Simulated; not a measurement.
Species: Rn III. Configuration: [Hg] 6p4. Method: Dirac Kohn-Sham, PBEsol, spin-unpolarised, spherical densities, point nucleus; open shells are shared between the two j in proportion to 2j + 1; computed with a radial shooting solver on a logarithmic mesh with Libxc functionals. Some entries of the table are withheld. Estimate them.

orbital,occ.,eigenvalue (hartree),r(max) (bohr)
1s1/2,2,-3617.712,0.009115
2s1/2,2,-658.7204,0.05363
2p1/2,2,-633.6836,(1)
2p3/2,4,-532.6127,(2)
3s1/2,2,-162.0651,0.1510
3p1/2,2,-150.7388,(3)
3p3/2,4,-127.8800,(4)
3d3/2,4,-109.5474,0.1212
3d5/2,6,-104.7625,0.1257
4s1/2,2,-39.17338,0.3380
4p1/2,2,-34.18917,(5)
4p3/2,4,-28.43962,(6)
4d3/2,4,-20.39015,0.3570
4d5/2,6,-19.31940,0.3667
4f5/2,6,-8.80842,0.3185
4f7/2,8,-8.54962,0.3229
5s1/2,2,-8.11152,0.7204
5p1/2,2,-6.30538,0.7487
5p3/2,4,-5.09942,0.8227
5d3/2,4,-2.51511,0.9204
5d5/2,6,-2.35152,0.9474
6s1/2,2,-1.48682,(7)
6p1/2,1.33333,-1.03746,(8)
6p3/2,2.66667,-0.87500,(9)

Answer. 
(1) 2p1/2 r(max) (bohr): 0.03889
(2) 2p3/2 r(max) (bohr): 0.04708
(3) 3p1/2 r(max) (bohr): 0.1404
(4) 3p3/2 r(max) (bohr): 0.1568
(5) 4p1/2 r(max) (bohr): 0.3348
(6) 4p3/2 r(max) (bohr): 0.3675
(7) 6s1/2 r(max) (bohr): 1.630
(8) 6p1/2 r(max) (bohr): 1.831
(9) 6p3/2 r(max) (bohr): 2.045

The calculation behind this took 0.26 s (wall time) on one thread (processor not recorded).
